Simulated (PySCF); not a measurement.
cadmium atom (Cd), singlet (core potentials on Cd); HF/def2-SVP run with PySCF.

A correct input:

Input for PySCF:
```python
from pyscf import gto, scf

mol = gto.M(
    atom='''
Cd    0.00000000    0.00000000    0.00000000
''',
    basis='def2-svp',
    ecp={'Cd': 'def2-svp'},
    verbose=4,
)

mf = scf.RHF(mol)
mf.kernel()
```

It converges to -166.84661 Eh.

Edit:
```diff
     atom='''
+Cd    0.00000000    0.00000000    0.00000000
```

### Question
Predict the outcome of the edited job.

### Answer
The line of atom 1 was pasted twice. The program stops before any SCF cycle: `RuntimeError: Ill geometry`.

Edit:
```diff
     basis='def2-svp',
-    ecp={'Cd': 'def2-svp'},
 )
```

### Question
What does the program do after this edit?

### Answer
The core potential that belongs to the basis was left out. The run ends without an error, but with the wrong result: -1309.25883 Eh against -166.84661 Eh for the correct input (-1142.41 Eh). Signs: electrons (alpha, beta) 24, 24 in place of 10, 10.

Edit:
```diff
 ''',
-    basis='def2-svp',
-    ecp={'Cd': 'def2-svp'},
+    basis='def2-vp',
+    ecp={'Cd': 'def2-vp'},
 )
```

### Question
What happens when this is run?

### Answer
The basis name is misspelt as def2-vp. The program stops before any SCF cycle: `pyscf.lib.exceptions.BasisNotFoundError: def2-vp`.
